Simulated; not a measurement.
Ligand exchange: HF + C2H2FI → HI + C2H2F2

Species: HF (hydrogen fluoride), singlet; C2H2FI `C=C(F)I`, singlet; HI (hydrogen iodide), singlet; C2H2F2 (vinylidene fluoride) `C=C(F)F`, singlet. The partners trade F for I: H–F and C–I bonds give way to H–I and C–F.

Shapes, held fixed at every level: PBE0-D4/def2-TZVP. Programs: an electronic-structure code. The zero-point and thermal change to 298 K, harmonic and unscaled (PBE0-D4/def2-TZVP), is -5.3 kJ/mol.

```csv
level,kind,ΔH(298 K) (kJ/mol),less CCSD(T)/def2-TZVPP,core time (sum over the molecules)
HF/def2-SVP,Hartree–Fock,-59.5,-56.1,–
PBE-D4/def2-TZVPP,GGA,-5.7,-2.3,9.7 s
PBE0-D4/def2-TZVPP,global hybrid,-10.2,-6.8,10 s
r2SCAN0-D4/def2-TZVPP,global hybrid,-15.8,-12.4,16 s
wB97M-V/def2-TZVPP,range-separated hybrid,-13.7,-10.3,33 s
CCSD/def2-SVP,coupled cluster or CI,-40.9,-37.5,–
CCSD(T)/def2-TZVPP,coupled cluster or CI,-3.4,0.0,2.5 min
```

The highest level, CCSD(T)/def2-TZVPP, gives ΔH(298 K) = -3.4 kJ/mol; the levels span -59.5 to -3.4. That is about zero within the method's error. The column of differences is taken from that level and isn't an error. No measured value is set beside it here. For atoms past krypton def2 sets carry core potentials with scalar relativity. Correlated rows may include outer-core shells of I, which these sets cover unevenly. Core time is wall time times threads, on shared x86 and Arm servers, and rough.

Time and hardware: 28 timed runs behind this (inputs of 2 to 6 atoms) took 0.15 to 80 s of wall time each (median 1.9 s), on 2 threads (processor not recorded). Among them: PBE-D4/def2-TZVPP single point (4 runs), 0.2 to 2.6 s each; PBE0-D4/def2-TZVP vibrational analysis (4 runs), 1.2 to 80 s each. The times give a sense of scale, and aren't a controlled comparison. The program was a development build.
